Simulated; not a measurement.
Task: Calculated with a radial shooting solver on a logarithmic mesh with Libxc functionals: scalar-relativistic Kohn-Sham, r2SCAN, spin-polarised, spherical densities, finite nucleus; open shells are filled with parallel spins first (spin-orbit coupling, left out, can overturn this in heavy ions); meta-GGA in the generalised Kohn-Sham scheme; Fermi nuclear charge, rms radius of each element as measured or else 0.836 A^(1/3) + 0.57 fm. Each species is in its NIST ground configuration. Rank Hg+, At+, Rn+, Re+, Bi+, Po+, Ir+, Os+, Ta+, Hf+, Tl+, Pb+, Pt+, W+, Au+ by Delta-SCF ionisation energy (eV), largest first.

Result: Au+ 21.161, Tl+ 20.383, Rn+ 19.875, Pt+ 19.404, Hg+ 19.091, Po+ 18.173, Ir+ 18.163, Os+ 17.779, Re+ 17.311, At+ 17.255, W+ 16.541, Bi+ 15.995, Ta+ 15.675, Hf+ 14.610, Pb+ 13.517.

Run times: 30 timed runs behind this took 0.22 to 0.28 s of wall time each (median 0.24 s), on one thread (processor not recorded).
